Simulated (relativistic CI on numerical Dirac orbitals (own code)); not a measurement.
One change at a time: Cn XLV

Base calculation: Dirac-Coulomb-Breit CI, KLI orbitals optimised for each configuration, a model potential for QED, unscaled Slater integrals.

Configuration list (outside the closed core [Kr] 4d10 4f14): 5s2 5p6, 5s2 5p5 5d, 5s2 5p5 5f, 5s 5p6 5d, 5s2 5p5 5g, 5s 5p6 5f, 5s2 5p5 6s, 5s 5p6 5g, 5p6 5d2, 5p5 5d3, 5p5 5d2 5f, 5p5 5d2 5g, 5p5 5d2 6s. Double excitations out of closed p, d and f shells are left out; levels of such configurations are missing from the list, as are those of other unlisted configurations, and high levels can miss mixing partners.

Variants: (1) QED terms removed. Shifts of the energy above 5s2 5p6 1S_0, in eV, for the lowest level and the first level of each name with at least 55 % of one term (blank where a level changes its place among those of its configuration and J or its character, or is not in the variant):

```
           Level     Base    Δ(1)
    5s2 5p6 1S_0    0.000   0.000
5s2 5p5 5d 3P°_0  160.976  +0.534
5s2 5p5 5d 3P°_1  166.205  +0.532
5s2 5p5 5d 3F°_4  206.953  +0.460
5s2 5p5 5d 3D°_3  213.949  +0.460
5s2 5p5 5d 1P°_1  230.905  +0.462
 5s2 5p5 5f 3D_1  419.859  +0.581
 5s2 5p5 5f 3D_2  424.884  +0.569
 5s2 5p5 5f 3G_4  425.691  +0.563
5s2 5p5 5d 3F°_2  426.068  +0.607
 5s2 5p5 5f 3G_5  434.858  +0.524
 5s2 5p5 5f 3F_4  440.927  +0.524
 5s2 5p5 5f 1D_2  444.130  +0.531
5s2 5p5 6s 3P°_2  519.999  -0.580
5s2 5p5 6s 1P°_1  522.439  -0.580
  5s 5p6 5d 3D_1  551.699  +2.301
  5s 5p6 5d 3D_2  554.116  +2.304
  5s 5p6 5d 3D_3  592.562  +2.222
  5s 5p6 5d 1D_2  598.996  +2.241
5s2 5p5 5g 3F°_2  639.670  +0.511
5s2 5p5 5g 3F°_3  642.867  +0.504
5s2 5p5 5g 3H°_5  643.588  +0.503
```

At this charge energies of transitions that change n are usually good to better than 1 %, and those within a shell (Δn = 0) to a few per cent.

Ionisation energy from the two ground configurations alone: base 1839.08 eV; QED terms removed 1839.49 eV.

LS names give the leading component of a level, which can be under half, so a name can repeat, a term be missing and a line seem to break the LS rules.

Of two timed runs behind this, the shorter took 0.91 s of wall time and the longer 1.1 s, on one thread of AMD EPYC 9R45 (Zen 5). The hosts were shared with other jobs.
